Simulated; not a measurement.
Saddle point of C2H9AlO, singlet (CH₅AlO ([CH3][AlH][OH]) + CH₄ → C₂H₇AlO ([CH3][Al]([CH3])[OH]) + H₂; bonds formed: Al1–C6, H2–H5; bonds broken: Al1–H2, H5–C6), PBE0-D4/def2-TZVP structure:

```
13
angstrom
Al -0.1790 0.2778 0.5194
H 1.0745 -0.5830 1.4077
C 0.5303 1.7920 -0.4577
O -1.6181 0.3806 1.4195
H 0.7021 -1.1319 0.5859
C -0.0523 -1.4962 -0.6442
H -0.0979 2.0235 -1.3228
H 0.5716 2.6894 0.1642
H 1.5399 1.5915 -0.8252
H -1.9915 -0.3109 1.9602
H -1.0651 -1.2987 -1.0250
H -0.0661 -2.5370 -0.3092
H 0.6514 -1.3971 -1.4727
```

Energies are electronic, without zero-point energy. Barriers and step energies count from the start structure reached by relaxing down the imaginary mode; all methods use the PBE0-D4 structures, on which another method's saddle can fall below an end. Basis: def2-TZVPP, with def2-QZVPP for the basis limit; cores frozen in the correlated methods. B3LYP uses VWN-RPA correlation. Extrapolation: Hartree–Fock as exp(−7.88 √X), correlation as X^−2.97.

```
      method  barrier (eV)  step energy (eV)
       SPW92         1.115             0.278
      PBE-D4         1.381             0.266
     BLYP-D4         1.573             0.290
   r2SCAN-D4         1.428             0.275
      B97M-V             ?             0.442
     PBE0-D4         1.504             0.299
    B3LYP-D4         1.655             0.319
  r2SCAN0-D4         1.539             0.299
    BHLYP-D4         1.825             0.368
CAM-B3LYP-D4         1.702             0.340
     wB97X-V         1.712             0.324
     wB97M-V         1.693             0.293
      B2PLYP             ?             0.314
    PBE-QIDH             ?             0.302
  RPA on PBE         1.751             0.325
          HF         2.289             0.481
         MP2         1.691             0.263
        CCSD         1.819             0.337
     CCSD(T)         1.736             0.307
```

(1) Fill in the withheld barriers. (To be estimated.)

No T1 diagnostic of these runs exceeds 0.011.

Results:

(1) The calculation gives: B2PLYP 1.712; PBE-QIDH 1.630; B97M-V 1.627 eV. Each is the energy of the saddle less that of the start structure, by the same method.

For comparison, the barrier by CCSD(T) at an estimated basis limit (MP2 extrapolated from triple and quadruple zeta, plus CCSD(T) − MP2 in triple zeta) is 1.696 eV.

Labels in which every atom is bracketed show which atoms are joined, not bond orders.

For scale, one of the runs: CCSD(T)/def2-TZVPP, 261 basis functions, launched by `dft run in.yaml --threads 4 --pin off --events-out ev --progress --plain --max-ram 9574MiB`. The run took 2.3 min on 4 CPU threads of an Arm Neoverse V1 (shared host), with 6.2 GiB of host memory at its peak.
